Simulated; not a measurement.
Problem. Successive ionisation energies (eV) of one element, from differences of total energies of ions in their ground configurations, starting at charge 44: 2119.5, 2502.6, 2571.9, 2641.6, 2711.6, 2781.8, 2870.5, 2943.0, 3015.9, 3089.1, 3162.5, 3565.1, 3637.3, 3708.5, 3799.8, 3873.5, 3946.1, 4391.0, 4474.7, 7253.4, 7420.2, 7588.0. Calculated with a radial shooting solver on a logarithmic mesh with Libxc functionals: scalar-relativistic Kohn-Sham, exchange-only LDA, spin-polarised, spherical densities, point nucleus; open shells are filled with parallel spins first (spin-orbit coupling, left out, can overturn this in heavy ions). Which element is it?

Solution. Protactinium (Z = 91). The first species listed is Pa44+ in [Kr] 4d10 4f1, the last Pa65+ in [Ar] 3d8.

Time and hardware: 23 timed runs behind this needed 0.15 to 0.23 s of wall time each (median 0.2 s), on one thread (processor not recorded).
